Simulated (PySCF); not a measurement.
**No⁶⁷⁺ (nobelium, charge +67) across methods**

[Ar] 3d10 4s2 4p5, 2P determinant. All numbers are calculated (PySCF 2.14, the spin-free X2C one-electron Hamiltonian (Gaussian nucleus), in an even-tempered Gaussian basis (17 s from 11 bohr⁻², ratio 2.5; 14 p from 15 bohr⁻², ratio 2.5; 7 d from 26 bohr⁻², ratio 2.5; 4 f from 72 bohr⁻², ratio 2.7; 4 g from 110 bohr⁻², ratio 2.7)).

| method | E (hartree) | mean ε 4s β (eV) | mean ε 4p α (eV) | mean ε 4p β (eV) | Σ⟨r²⟩ (bohr²) | ⟨S²⟩ |
| --- | --- | --- | --- | --- | --- | --- |
| TPSS | -32622.86 | -5624.3 | -5052.8 | -5045.5 | 0.8785 | 0.750 |
| BLYP | -32626.25 | -5623.6 | -5051.8 | -5044.7 | 0.8782 | 0.750 |
| r2SCAN | -32622.74 | -5627.5 | -5055.6 | -5047.7 | 0.8788 | 0.750 |
| LDA | -32602.41 | -5622.1 | -5051.2 | -5044.4 | 0.8786 | 0.750 |
| PBE0 | -32622.86 | -5637.7 | -5062.7 | -5055.2 | 0.8784 | 0.750 |
| UHF | -32616.82048 | -5678.5 | -5094.3 | -5085.3 | 0.8789 | 0.750 |

Problem. Estimate the same row for PBE.

Solution. E (hartree) = -32624.21; mean ε 4s β (eV) = -5623.4; mean ε 4p α (eV) = -5051.6; mean ε 4p β (eV) = -5044.6; Σ⟨r²⟩ (bohr²) = 0.8782; ⟨S²⟩ = 0.750.

Spin-orbit coupling, absent here, splits the open shell strongly.
